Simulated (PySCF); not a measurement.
**Spinor energies of Th⁵⁴⁺ (thorium, charge +54)**

Start: [Kr]. Calculated with PySCF 2.14 in an uncontracted even-tempered set (18 s from 3.7 bohr⁻², ratio 2.6; 16 p from 4.8 bohr⁻², ratio 2.6; 11 d from 4.8 bohr⁻², ratio 2.6; 5 f from 4.9 bohr⁻², ratio 2.8): generalised Hartree-Fock with the X2C-1e Hamiltonian and a Gaussian nucleus; spin-orbit coupling (SO) screened by Boettger's factors.

| spinor shell | electrons | ε, screened SO (eV) | weight of nominal j (screened SO) | rms radius, screened SO (bohr) |
| --- | --- | --- | --- | --- |
| 1s1/2 | 2 | -113231.1 | 1.000 | 0.0158 |
| 2s1/2 | 2 | -23567.9 | 1.000 | 0.0639 |
| 2p1/2 | 2 | -22800.2 | 1.000 | 0.0536 |
| 2p3/2 | 4 | -19358.1 | 1.000 | 0.0628 |
| 3s1/2 | 2 | -8077.7 | 1.000 | 0.161 |
| 3p1/2 | 2 | -7738.5 | 1.000 | 0.153 |
| 3p3/2 | 4 | -6911.6 | 1.000 | 0.170 |
| 3d3/2 | 4 | -6387.1 | 1.000 | 0.147 |
| 4s1/2 | 2 | -3805.7 | 1.000 | 0.325 |
| 4p1/2 | 2 | -3646.8 | 1.000 | 0.320 |
| 4p3/2 | 4 | -3374.9 | 1.000 | 0.345 |

(1) Where does 3d5/2 lie, and what is the 3d spin-orbit splitting (screened SO)?

| quantity | screened SO |
| --- | --- |
| E (hartree) | -24269.99796 |
| M_J | 0 |
| ⟨J²⟩ | 0.000 |
| ⟨L²⟩ | 0.193 |
| ⟨S²⟩ | 0.193 |

Breit and QED terms are absent; they matter most for the inner s and p1/2 levels.

Densities and radii are taken from the X2C orbitals without a picture-change correction, which distorts them close to the nucleus.

Answers

(1) At -6216.3 eV, 170.75 eV above 3d3/2.

Cost: the PySCF run behind this needed 14 s on one thread of Arm Neoverse V2. The host was shared with other jobs. Work shared with other runs, such as the integrals, isn't counted.
